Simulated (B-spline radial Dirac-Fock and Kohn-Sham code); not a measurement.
## 2s emission of Bh⁺

System: Bh⁺ in the configuration [Rn] 5f14 6d4 7s2 (predicted ground configuration).

Input file task.json (cfg lists n, l and occupation; rrms is the nuclear radius in fm):

```json
{"items": [{
  "Z": 107,
  "q": 1,
  "cfg": [[1, 0, 2], [2, 0, 2], [2, 1, 6], [3, 0, 2], [3, 1, 6], [3, 2, 10], [4, 0, 2], [4, 1, 6], [4, 2, 10], [4, 3, 14], [5, 0, 2], [5, 1, 6], [5, 2, 10], [5, 3, 14], [6, 0, 2], [6, 1, 6], [6, 2, 4], [7, 0, 2]],
  "A": 270,
  "rrms": 5.9733,
  "do": ["binding", "quiet", "decay"],
  "holes": ["K", "L1", "L2", "L3", "M1", "M2", "M3", "M4", "M5", "N1", "N2", "N3", "N4", "N5", "N6", "N7"]
}]}
```

Launch: `python xray_run.py task.json out`

Level of theory: independent-particle rates on relativistic LDA orbitals of the hole state (multipoles up to L = 3, Coulomb Auger matrix elements, transition energies from Dirac-Fock); a B-spline atomic structure program.

| line | multipole | energy (eV) | rate (s⁻¹) | share (%) |
| --- | --- | --- | --- | --- |
| L1-L3 | E1 | 9327.8 | 1.11e+15 | 13.2 |
| L1-M2 | E1 | 25254.0 | 3.14e+15 | 37.4 |
| L1-M3 | E1 | 27249.5 | 1.59e+15 | 18.9 |
| L1-M4 | E2 | 27984.6 | 1.99e+14 | 2.37 |
| L1-M5 | E2 | 28341.4 | 2.91e+14 | 3.47 |
| L1-N2 | E1 | 31470.5 | 8.78e+14 | 10.5 |
| L1-N3 | E1 | 32032.4 | 5.73e+14 | 6.82 |
| L1-N4 | E2 | 32388.2 | 3.85e+13 | 0.458 |
| L1-N5 | E2 | 32483.4 | 6.22e+13 | 0.741 |
| L1-N6 | E3 | 32952.4 | 1.08e+12 | 0.0129 |
| L1-N7 | E3 | 32979.1 | 1.28e+12 | 0.0153 |
| L1-O2 | E1 | 33246.7 | 2.46e+14 | 2.94 |
| L1-O3 | E1 | 33398.5 | 1.66e+14 | 1.98 |
| L1-O4 | E2 | 33546.1 | 8.53e+12 | 0.102 |
| L1-O5 | E2 | 33568.5 | 1.40e+13 | 0.166 |
| L1-P2 | E1 | 33711.4 | 4.89e+13 | 0.583 |
| L1-P3 | E1 | 33740.3 | 2.95e+13 | 0.351 |

The listed lines hold 100.0 % of the radiative rate. The radiative width is 5.52 eV in the length form and 5.58 eV in the velocity form; the two differ because the transition energies are not eigenvalue differences of the potential that gave the orbitals.

Values without a named source are computed, but for edge energies of neutral atoms, which are taken from tables.
